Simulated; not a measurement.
Reaction (formal exchange of groups at the Si–O bond): `CO[Si]F` + `CCC(=O)N(C)C` → `CN(C)[Si]F` + `CCC(=O)OC`

Computed with an electronic-structure code on PBE0-D4/def2-TZVP structures; ΔE is electronic, products minus reactants. CCSD(T)/CBS adds triple-zeta CCSD(T) − MP2 to the extrapolated MP2 energy (def2 sets, frozen cores). DFT in def2-TZVPP. B3LYP here is the variant with VWN-RPA as its local correlation; programs differ in this. Each species was taken in one conformer, which may not be the lowest.

(1) Is it downhill or uphill in electronic energy at CCSD(T)/CBS, and by how much? (Estimate.)

(2) What do these levels give: B3LYP-D4, r2SCAN0-D4, RPA@PBE/def2-TZVPP, MP2/def2-SVP, SCS-MP2/def2-TZVPP, SCS-MP2/def2-QZVPP? (Estimate.)

Largest T1 diagnostic among the species: 0.014.

Results:

(1) Computed: Uphill: ΔE = +29.2 kJ/mol.

(2) The program gave: B3LYP-D4 32.7, r2SCAN0-D4 27.9, RPA@PBE/def2-TZVPP 26.2, MP2/def2-SVP 18.2, SCS-MP2/def2-TZVPP 28.4, SCS-MP2/def2-QZVPP 29.7 kJ/mol.

In def2-TZVPP, CCSD(T) changes the Hartree–Fock value by +3.9 kJ/mol (the triples alone add +0.1 kJ/mol) and MP2 changes it by +7.6 kJ/mol. Leaving LDA and LC-ωPBE aside and taking each functional with its dispersion term where it has one, the values, not all of them listed here, spread over 6.5 kJ/mol, from r2SCAN-D4 to CAM-B3LYP-D4. LDA lies +5.7 kJ/mol from PBE without D4. At CCSD(T), def2-SVP lies −14.3 kJ/mol from the extrapolated value and def2-TZVPP −2.1 kJ/mol.

Wall times of runs on species here (7 to 18 atoms): B3LYP-D4/def2-TZVPP single point (4 runs), 1.7 to 8.5 s each on 2 to 4 threads, plus one NVIDIA H100 GPU for one of the runs; PBE0-D4/def2-TZVP vibrational analysis (3 runs), 46 s to 2.1 min each on 2 to 4 threads, plus one NVIDIA H100 GPU for one of the runs. They ran on AMD EPYC 7R13 or AMD EPYC 9R45 (where recorded). Some hosts and some GPUs were shared, so the times are rough. The program was a development build.
